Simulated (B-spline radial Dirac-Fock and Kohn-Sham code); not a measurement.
## Compton profile of Mt⁷⁶⁺

System: the Mt⁷⁶⁺ ion, configuration 1s2 2s2 2p6 3s2 3p6 3d10 4s2 4p3 (predicted ground configuration).

The run's input, task.json:

```json
{"items": [{
  "Z": 109,
  "q": 76,
  "cfg": [[1, 0, 2], [2, 0, 2], [2, 1, 6], [3, 0, 2], [3, 1, 6], [3, 2, 10], [4, 0, 2], [4, 1, 3]],
  "A": 277,
  "rrms": 6.0196,
  "do": ["scatter"],
  "s": [0.0, 0.05, 0.1, 0.15, 0.2, 0.25, 0.3, 0.35, 0.4, 0.45, 0.5, 0.6, 0.7, 0.8, 0.9, 1.0, 1.1, 1.2, 1.4, 1.6, 1.8, 2.0, 2.5, 3.0, 3.5, 4.0, 5.0, 6.0],
  "pz": [0, 0.1, 0.2, 0.3, 0.4, 0.5, 0.6, 0.8, 1.0, 1.2, 1.4, 1.6, 1.8, 2.0, 2.5, 3.0, 4.0, 5.0, 7.0, 10.0, 15.0, 20.0, 30.0, 40.0, 60.0, 100.0],
  "hv_scatter": [1000, 2000, 5000, 10000, 30000, 100000, 200000, 500000]
}]}
```

Launch: `python xray_run.py task.json out`

The computed values come from an atomic code on a B-spline grid: the impulse approximation on configuration-average Dirac-Fock orbitals. pz is in atomic units of momentum; subshell profiles are per electron, for a selection of subshells; open shells are spread over both j values by their weights.

```
 pz   J total  J 1s1/2   J 2p3/2   J 4p3/2
  0    0.8675  0.00550    0.0124    0.0517
0.6    0.8654  0.00550    0.0124    0.0517
0.8    0.8639  0.00550    0.0124    0.0517
  1    0.8618  0.00550    0.0124    0.0517
1.2    0.8594  0.00550    0.0124    0.0517
1.4    0.8564  0.00550    0.0124    0.0516
1.6    0.8531  0.00549    0.0124    0.0516
1.8    0.8494  0.00549    0.0124    0.0515
  2    0.8452  0.00549    0.0124    0.0514
2.5    0.8330  0.00549    0.0124    0.0510
  3    0.8185  0.00549    0.0124    0.0503
  4    0.7836  0.00548    0.0124    0.0477
  5    0.7429  0.00547    0.0124    0.0435
  7    0.6554  0.00545    0.0124    0.0311
 10    0.5410  0.00541    0.0123    0.0134
 15    0.4077  0.00530    0.0118   0.00585
 20    0.2933  0.00515    0.0109   0.00490
 30    0.1430  0.00477   0.00813  0.000863
 40   0.07701  0.00430   0.00521  0.000462
 60   0.02800  0.00330   0.00173  0.000270
100  0.007492  0.00173  0.000193  3.12e-05
```

J(0) = 0.8675. The 4s1/2 subshell gives the largest part, 17 %.

Mean momentum ⟨p⟩ by subshell (a.u.): 1s1/2 163, 2s1/2 57.6, 2p1/2 73.5, 2p3/2 50.8, 3s1/2 27.8, 3p1/2 32.8, 3p3/2 26.3, 3d3/2 31.3, 3d5/2 29.7, 4s1/2 16.9, 4p1/2 19.0, 4p3/2 16.6.
